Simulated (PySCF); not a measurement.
Al₂Br₆, singlet, at a GFN2-xTB geometry (such geometries of metal compounds can be far from the true shape); DF-B3LYP/STO-3G in PySCF.

PySCF was given this input:
```python
from pyscf import gto, scf, dft

mol = gto.Mole()
mol.atom = '''
    Al    1.76634901   -0.01574211   -0.03442948
    Al   -1.73190687   -0.00335535   -0.00237179
    Br    0.02320804    1.74316267   -0.03587560
    Br    2.71911860    0.00299262    1.99039417
    Br    2.66412373   -0.04103957   -2.08418245
    Br    0.01112647   -1.76187084    0.01362717
    Br   -2.64733679    0.03533373    2.03921336
    Br   -2.66715611   -0.03558761   -2.03533780
'''
mol.basis = 'sto-3g'
mol.verbose = 4
mol.build()

mf = dft.RKS(mol)
mf.xc = 'b3lyp'
mf.grids.level = 2
mf = mf.density_fit(auxbasis='def2-universal-jkfit')
mf.kernel()
```

**Question.** What does PySCF print? Leave out banner, timings and long lists.

**Answer.** 
```
PySCF version 2.14.0

[INPUT] verbose = 4
[INPUT] num. atoms = 8
[INPUT] num. electrons = 236
[INPUT] charge = 0
[INPUT] spin (= nelec alpha-beta = 2S) = 0
[INPUT] symmetry False subgroup None
[INPUT] Mole.unit = angstrom
[INPUT] Symbol           X                Y                Z      unit          X                Y                Z       unit  Magmom
[INPUT]  1 Al     1.766349010000  -0.015742110000  -0.034429480000 AA    3.337915869297  -0.029748276523  -0.065062287811 Bohr   0.0
[INPUT]  2 Al    -1.731906870000  -0.003355350000  -0.002371790000 AA   -3.272829657553  -0.006340692552  -0.004482033525 Bohr   0.0
[INPUT]  3 Br     0.023208040000   1.743162670000  -0.035875600000 AA    0.043856839488   3.294100036866  -0.067795058554 Bohr   0.0
[INPUT]  4 Br     2.719118600000   0.002992620000   1.990394170000 AA    5.138389454211   0.005655232195   3.761299861231 Bohr   0.0
[INPUT]  5 Br     2.664123730000  -0.041039570000  -2.084182450000 AA    5.034464211655  -0.077553547570  -3.938534024125 Bohr   0.0
[INPUT]  6 Br     0.011126470000  -1.761870840000   0.013627170000 AA    0.021025981033  -3.329453354457   0.025751619153 Bohr   0.0
[INPUT]  7 Br    -2.647336790000   0.035333730000   2.039213360000 AA   -5.002741492585   0.066771072659   3.853554759954 Bohr   0.0
[INPUT]  8 Br    -2.667156110000  -0.035587610000  -2.035337800000 AA   -5.040194579360  -0.067250836328  -3.846231012975 Bohr   0.0

nuclear repulsion = 3348.54661764484
number of shells = 58
number of NR pGTOs = 378
number of NR cGTOs = 126
basis = sto-3g
ecp = {}

******** <class 'pyscf.df.df_jk.DFRKS'> ********
method = DFRKS
initial guess = minao
damping factor = 0
level_shift factor = 0
DIIS = <class 'pyscf.scf.diis.CDIIS'>
diis_start_cycle = 1
diis_space = 8
diis_damp = 0
SCF conv_tol = 1e-09
SCF conv_tol_grad = None
SCF max_cycles = 50
direct_scf = False
XC library pyscf.dft.libxc version 7.1.2
    S. Lehtola, C. Steigemann, M. J. T. Oliveira, and M. A. L. Marques,  SoftwareX 7, 1–5 (2018)
XC functionals = b3lyp
    P. J. Stephens, F. J. Devlin, C. F. Chabalowski, and M. J. Frisch,  J. Phys. Chem. 98, 11623 (1994)
radial grids:
    Treutler-Ahlrichs [JCP 102, 346 (1995); DOI:10.1063/1.469408] (M4) radial grids

becke partition: Becke, JCP 88, 2547 (1988); DOI:10.1063/1.454033
pruning grids: <function nwchem_prune>
grids dens level: 2
symmetrized grids: False
atomic radii adjust function: <function treutler_atomic_radii_adjust>
small_rho_cutoff = 0
Set gradient conv threshold to 3.16228e-05
Initial guess from minao.
tot grids = 102224
******** <class 'pyscf.df.df.DF'> ********
auxbasis = def2-universal-jkfit
init E= -15734.3232145303
  HOMO = -0.910263098497149  LUMO = -0.6040931601099  gap/eV = 8.33131
cycle= 1 E= -15755.2047482956  delta_E= -20.9  |g|= 0.75  |ddm|=  3.5
  HOMO = -0.186173613368117  LUMO = -0.0168886818508243  gap/eV = 4.60648
cycle= 2 E= -15755.1518409909  delta_E= 0.0529  |g|= 0.879  |ddm|= 3.15
  HOMO = -0.196456346386066  LUMO = 0.0675296889232671  gap/eV = 7.18343
cycle= 3 E= -15755.4680469293  delta_E= -0.316  |g|= 0.035  |ddm|= 1.75
  HOMO = -0.193896264936367  LUMO = 0.0594367113128225  gap/eV = 6.89354
cycle= 4 E= -15755.4687858264  delta_E= -0.000739  |g|= 0.0122  |ddm|= 0.155
  HOMO = -0.195864477870093  LUMO = 0.0609505514414336  gap/eV = 6.98829
cycle= 5 E= -15755.46889848  delta_E= -0.000113  |g|= 0.000373  |ddm|= 0.0428
  HOMO = -0.195838019807784  LUMO = 0.060987843554161  gap/eV = 6.98859
cycle= 6 E= -15755.4688985755  delta_E= -9.55e-08  |g|= 4.14e-05  |ddm|= 0.00115
  HOMO = -0.195836444482195  LUMO = 0.0609814838722422  gap/eV = 6.98837
cycle= 7 E= -15755.4688985765  delta_E= -9.82e-10  |g|= 4.78e-06  |ddm|= 0.000117
  HOMO = -0.195836211115517  LUMO = 0.0609812038087296  gap/eV = 6.98836
Extra cycle  E= -15755.4688985765  delta_E= -4e-11  |g|= 4.39e-06  |ddm|= 1.96e-05
converged SCF energy = -15755.4688985765
```
